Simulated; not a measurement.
Input file for C2H9AlGe (`[CH3][Al]([CH3])[GeH3]`):

```yaml
crystal:
  periodic: [false, false, false]
  atoms:
    - {symbol: C, position_ang: [-0.492438, 1.937831, -0.537439]}
    - {symbol: Al, position_ang: [0.090554, 0.167005, 0.050910]}
    - {symbol: C, position_ang: [1.646545, -0.001114, 1.222893]}
    - {symbol: Ge, position_ang: [-1.125013, -1.877989, -0.670724]}
    - {symbol: H, position_ang: [0.319427, 2.458580, -1.057536]}
    - {symbol: H, position_ang: [-0.752993, 2.561499, 0.325341]}
    - {symbol: H, position_ang: [-1.356675, 1.912641, -1.204384]}
    - {symbol: H, position_ang: [1.493912, 0.567402, 2.147186]}
    - {symbol: H, position_ang: [2.534938, 0.425560, 0.743626]}
    - {symbol: H, position_ang: [1.878370, -1.032072, 1.498521]}
    - {symbol: H, position_ang: [-1.662318, -2.691545, 0.528507]}
    - {symbol: H, position_ang: [-2.339904, -1.607968, -1.583524]}
    - {symbol: H, position_ang: [-0.213904, -2.854631, -1.448480]}
basis:
  gaussian: {orbitals: def2-TZVPP}
correlation: {method: ccsd_t}
output: {orbitals: {seedname: orbitals}}
```

```sh
$ dft run in.yaml --threads 4 --pin off --events-out ev --progress --plain
```

Output of the program, abridged:

```
Functional definition: HF
1618 factors; integrals over basis functions are off by at most 1.1e-3 eV
mean field evaluation 1: about -65257.2125 eV, gradient 3.8e1 eV
mean field evaluation 2: about -65257.3111 eV, gradient 3.8e1 eV
mean field evaluation 4: about -65261.1906 eV, gradient 3.3e0 eV
mean field evaluation 8: about -65261.2459 eV, gradient 2.1e-1 eV
mean field -65261.24617334 eV, -2398.3065612088 hartree, gradient 3.2e-6 eV, S^2 0.000000; 0 other end points of the search recorded, 0 dependent functions left out
16 core orbitals not correlated: weight in the atoms' cores, before any rotation towards them, 1.000 or more for the frozen orbitals, at most 0.000 for the correlated occupied ones
reference -65261.24617334 eV, -2398.3065612088 hartree; 17, 17 occupied and 245, 245 virtual orbitals, 1618 factors
second order -19.20425224 eV of doubles, -0.00000000 eV of singles
cycle   1  -19.94833523 eV  change   -7.4e-1 eV  update   9.9e-2
cycle   2  -20.55226683 eV  change   -6.0e-1 eV  update   3.0e-2
cycle   3  -20.61633442 eV  change   -6.4e-2 eV  update   1.3e-2
cycle   4  -20.61251595 eV  change    3.8e-3 eV  update   3.3e-3
cycle   5  -20.61132676 eV  change    1.2e-3 eV  update   1.1e-3
cycle   6  -20.61080790 eV  change    5.2e-4 eV  update   3.2e-4
cycle   7  -20.61077678 eV  change    3.1e-5 eV  update   1.1e-4
cycle   8  -20.61079218 eV  change   -1.5e-5 eV  update   3.7e-5
perturbative correction -0.74559484 eV, -0.0274001049 hartree
Total energy: -65282.60256036 eV, -2399.0913939559 hartree
```

Run time 2.8 min (4 threads of a server CPU on a shared host); peak host memory 7.5 GiB.

The correlation energy is -21.356 eV, 3.5 % of it from (T); the T1 diagnostic reads 0.0111.
